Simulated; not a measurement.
These are the eigenvalues of the occupied orbitals of an atom or ion with whole-number occupations (hartree). All-electron calculation, Dirac Kohn-Sham, exchange-only PBE, spin-unpolarised, spherical densities, finite nucleus; Fermi nuclear charge, rms radius of each element as measured or else 0.836 A^(1/3) + 0.57 fm. Program: a radial shooting solver on a logarithmic mesh with Libxc functionals.

| orbital | eigenvalue |
|---|---|
| 1s1/2 | -3837.712 |
| 2s1/2 | -720.3056 |
| 2p1/2 | -694.8304 |
| 2p3/2 | -581.7793 |
| 3s1/2 | -192.6523 |
| 3p1/2 | -180.9826 |
| 3p3/2 | -155.2029 |
| 3d3/2 | -136.2570 |
| 3d5/2 | -130.9010 |
| 4s1/2 | -60.95309 |
| 4p1/2 | -55.73680 |
| 4p3/2 | -49.10014 |
| 4d3/2 | -40.64913 |
| 4d5/2 | -39.40326 |
| 4f5/2 | -28.32515 |
| 4f7/2 | -28.00754 |
| 5s1/2 | -25.76989 |
| 5p1/2 | -23.67226 |
| 5p3/2 | -21.84907 |

Which element is it, and in what charge state? The configuration may be excited. Open shells, if any, fill j = l - 1/2 first.

Answer. Z = 88, radium, charge +22: Ra22+ in [Kr] 4d10 4f14 5s2 5p4. The list shows which subshells hold electrons but not how many an open one holds; the 1s level, -3837.7 hartree, gives Z - s = 87.6 by -(Z - s)^2/2, which with screening and relativity narrows Z to a few neighbours, and the depths of the outer levels then fix element, charge and occupations together.

Timing: the calculation behind this took 0.12 s on one thread (processor not recorded).
